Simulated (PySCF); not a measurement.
B(H)2(F)(HNMe2) (C2H9BFN), SMILES FB.CNC (of its parts, which are bonded in the computed structure), neutral, multiplicity 1. Geometry: PBE-D3(BJ)/def2-SVP. The structure was generated by enumeration; whether it is a known compound was not checked.

Level of theory: PBE-D3(BJ)/def2-SVP in PySCF.

Harmonic wavenumbers (cm⁻¹): 106, 210, 223, 257, 330, 374, 436, 640, 841, 914, 982, 996, 1009, 1038, 1085, 1124, 1150, 1203, 1214, 1239, 1362, 1377, 1392, 1416, 1421, 1423, 1438, 2344, 2397, 2980, 2984, 3082, 3084, 3108, 3114, 3390. Rotational constants (GHz): 7.789, 3.403, 2.621; symmetry number 1.

Task: Work out the zero-point energy and the ideal-gas rigid-rotor harmonic-oscillator thermochemistry at 298.15 K and 1 atm.

Result: ZPE = ½ Σ hcν = ½ × 51683 cm⁻¹ = 309.13 kJ/mol. H − E(el) = 329.12 kJ/mol. Entropy in J/(mol K): translation 162.91, rotation 108.53, vibration 57.09, total 328.52. G − E(el) = 231.17 kJ/mol. Cp = 106.36 J/(mol K). Modes under 150 cm⁻¹ make the vibrational entropy uncertain.
